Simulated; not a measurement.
Results of a calculation; reference values are marked as such.
All-electron atom: neutral curium in [Rn] 5f7 6d1 7s2. Level of theory: scalar-relativistic Kohn-Sham, PBE, spin-polarised, spherical densities, finite nucleus; open shells are filled with parallel spins first (spin-orbit coupling, left out, can overturn this in heavy ions); Fermi nuclear charge, rms radius 5.8153 fm (a radial shooting solver on a logarithmic mesh with Libxc functionals).

Radial electron density D(r) = 4 pi r^2 rho(r):

```
   r/bohr * D(r) (the largest magnitude, 191, reaches the edge; | marks zero)
  0.00102 |       *
 0.001206 |         *
 0.001427 |           *
 0.001688 |              *
 0.001997 |                 *
 0.002362 |                    *
 0.002794 |                       *
 0.003305 |                           *
 0.003879 |                              *
 0.004588 |                                  *
 0.005428 |                                     *
 0.006421 |                                       *
 0.007595 |                                       *
 0.008985 |                                       *
  0.01063 |                                      *
  0.01257 |                                    *
  0.01475 |                                   *
  0.01745 |                                   *
  0.02065 |                                     *
  0.02442 |                                         *
  0.02889 |                                               *
  0.03418 |                                                    *
  0.04043 |                                                      *
  0.04782 |                                                   *
  0.05612 |                                               *
  0.06639 |                                           *
  0.07853 |                                            *
   0.0929 |                                                 *
   0.1099 |                                                    *
     0.13 |                                                 *
   0.1538 |                                        *
   0.1819 |                                 *
   0.2135 |                                 *
   0.2525 |                                     *
   0.2987 |                                     *
   0.3534 |                             *
    0.418 |                   *
   0.4945 |             *
    0.585 |            *
    0.692 |           *
    0.812 |         *
   0.9606 |      *
    1.136 |    *
    1.344 |   *
     1.59 |  *
    1.881 | *
    2.225 |*
    2.632 |*
    3.089 *
    3.654 *
    4.322 *
    5.113 *
    6.048 *
    7.155 *
    8.464 *
    10.01 *
    11.75 *
```

D(r) has 4 maxima, at r = 0.00784, 0.0398, 0.112, 0.274 bohr, and minima at 0.0161, 0.0702, 0.195 bohr, inside which lie 1.82, 10.78, 30.15 electrons.

The run behind this took 0.36 s of wall time on one thread (processor not recorded).
